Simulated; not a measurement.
Results of a calculation; reference values are marked as such.
Valence configurations of At II. Level of theory: non-relativistic Kohn-Sham, LDA (Slater exchange, Perdew-Wang correlation), spin-polarised, spherical densities, point nucleus; open shells are filled with parallel spins first (spin-orbit coupling, left out, can overturn this in heavy ions); relativity is left out, which matters for an element this heavy (a radial shooting solver on a logarithmic mesh with Libxc functionals). Order these by energy: [Xe] 4f13 5d9 6s2 6p6; [Xe] 4f14 5d9 6s1 6p6; [Xe] 4f14 5d9 6s2 6p5; [Xe] 4f14 5d10 6s1 6p5; [Xe] 4f14 5d8 6s2 6p6; [Xe] 4f13.5 5d9 6s2 6p5.5; [Xe] 4f14 5d10 6p6; [Xe] 4f13 5d10 6s2 6p5; [Xe] 4f14 5d9 6s1.5 6p5.5; [Hg] 6p4.

Answer. From the lowest, in eV above it: [Hg] 6p4 0.000; [Xe] 4f14 5d10 6s1 6p5 8.789; [Xe] 4f14 5d10 6p6 18.276; [Xe] 4f14 5d9 6s2 6p5 41.048; [Xe] 4f14 5d9 6s1.5 6p5.5 45.679; [Xe] 4f14 5d9 6s1 6p6 50.326; [Xe] 4f14 5d8 6s2 6p6 85.550; [Xe] 4f13.5 5d9 6s2 6p5.5 153.60; [Xe] 4f13 5d10 6s2 6p5 224.50; [Xe] 4f13 5d9 6s2 6p6 271.40. NIST lists [Hg] 6p4 as the ground configuration; this level of theory agrees among the configurations tried. The energies are those of spherical high-spin densities, not of single terms. Relativity is left out, which favours d and f over s occupation in heavy atoms.

Time and hardware: 10 timed runs behind this needed 0.2 to 0.22 s of wall time each (median 0.21 s), on one thread (processor not recorded).
